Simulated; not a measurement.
The indium ion In18+, configuration [Ar] 3d10 4s2 4p1. Calculated with a radial shooting solver on a logarithmic mesh with Libxc functionals: Dirac Kohn-Sham, HCTH/407, spin-unpolarised, spherical densities, finite nucleus; open shells fill j = l - 1/2 first; Fermi nuclear charge, rms radius 4.6156 fm.

Spin-orbit splittings of the eigenvalues, e(l+1/2) - e(l-1/2), with zeta = 2 splitting/(2l+1) and mean radii in bohr:

| shell | occ. | splitting (eV) | zeta (eV) | <r> j=l-1/2 | <r> j=l+1/2 |
|---|---|---|---|---|---|
| 2p | 6 | 211.4 | 140.9 | 0.1083 | 0.1136 |
| 3p | 6 | 39.30 | 26.20 | 0.3346 | 0.3451 |
| 3d | 10 | 8.214 | 3.286 | 0.3145 | 0.3178 |
| 4p | 1 | 10.23 | 6.822 | 0.7592 | 0.7755 |

Run time: the run behind this took 0.09 s on one thread (processor not recorded).
